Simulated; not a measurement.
Values are calculated unless marked as measured or tabulated.
Q: Species: the uranium ion U+. Configuration: [Rn] 5f3 7s2. Code: a radial shooting solver on a logarithmic mesh with Libxc functionals. Model: scalar-relativistic Kohn-Sham, SCAN, spin-unpolarised, spherical densities, finite nucleus; meta-GGA in the generalised Kohn-Sham scheme; Fermi nuclear charge, rms radius 5.8571 fm. Some entries of the table are withheld. Estimate them.

orbital,occ.,eigenvalue (eV),<1/r> (bohr^-1)
1s,2,-116053.2,122.6
2s,2,-21742.91,28.92
2p,6,-18072.98,24.16
3s,2,-5511.636,10.67
3p,6,-4488.333,9.325
3d,10,-3595.304,(1)
4s,2,(2),4.648
4p,6,-1082.807,4.097
4d,10,-742.6165,3.699
4f,14,-383.3392,3.352
5s,2,-321.2770,2.087
5p,6,-217.8740,1.806
5d,10,-107.7584,1.498
6s,2,-55.5407,0.8930
6p,6,-30.8041,0.7095
5f,3,-10.5172,(3)
7s,2,-10.1507,0.3464

A: 
(1) 3d <1/r> (bohr^-1): 8.643
(2) 4s eigenvalue (eV): -1418.410
(3) 5f <1/r> (bohr^-1): 0.9213

Run time: the run behind this took 0.75 s (wall time) on one thread (processor not recorded).
